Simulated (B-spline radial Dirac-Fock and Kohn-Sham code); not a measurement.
Magnetic form factor of the 4f shell of Pu⁴⁵⁺

System: the Pu⁴⁵⁺ ion, configuration 1s2 2s2 2p6 3s2 3p6 3d10 4s2 4p6 4d10 4f3.

Model: Dirac-Fock orbitals of the configuration average with a finite nucleus. Program: a radial finite-basis atomic code. ⟨j_K⟩ is the integral of the 4f radial density with the spherical Bessel function j_K(4πsr), s = sin θ/λ.

Hund's rules give S = 3/2, L = 6, J = 9/2 for 4f3, so g = 0.727, and the dipole approximation is F = ⟨j0⟩ + C₂⟨j2⟩ with C₂ = (2 − g)/g = 1.750.

```
s (Å⁻¹)    ⟨j0⟩    ⟨j2⟩    ⟨j4⟩    ⟨j6⟩  F (dipole)
      0  1.0000  0.0000  0.0000  0.0000      1.0000
   0.05  0.9982  0.0007  0.0000  0.0000      0.9995
    0.1  0.9929  0.0029  0.0000  0.0000      0.9979
   0.15  0.9840  0.0064  0.0000  0.0000      0.9952
    0.2  0.9717  0.0112  0.0000  0.0000      0.9914
   0.25  0.9562  0.0174  0.0001  0.0000      0.9866
    0.3  0.9374  0.0247  0.0002  0.0000      0.9807
   0.35  0.9158  0.0331  0.0004  0.0000      0.9737
    0.4  0.8914  0.0424  0.0007  0.0000      0.9656
   0.45  0.8644  0.0526  0.0012  0.0000      0.9565
    0.5  0.8352  0.0635  0.0017  0.0000      0.9464
    0.6  0.7711  0.0868  0.0034  0.0001      0.9230
    0.7  0.7012  0.1111  0.0060  0.0002      0.8957
    0.8  0.6278  0.1353  0.0096  0.0004      0.8645
    0.9  0.5530  0.1582  0.0142  0.0008      0.8299
      1  0.4789  0.1790  0.0200  0.0014      0.7922
    1.1  0.4072  0.1969  0.0269  0.0022      0.7518
    1.2  0.3393  0.2114  0.0346  0.0034      0.7093
    1.4  0.2193  0.2291  0.0521  0.0070      0.6202
    1.6  0.1239  0.2318  0.0705  0.0124      0.5295
```

Radial moments of the shell: ⟨r²⟩ = 0.09721, ⟨r⁴⟩ = 0.01493, ⟨r⁶⟩ = 0.003339 in powers of bohr.

Values without a named source are computed, but for edge energies of neutral atoms, which are taken from tables.
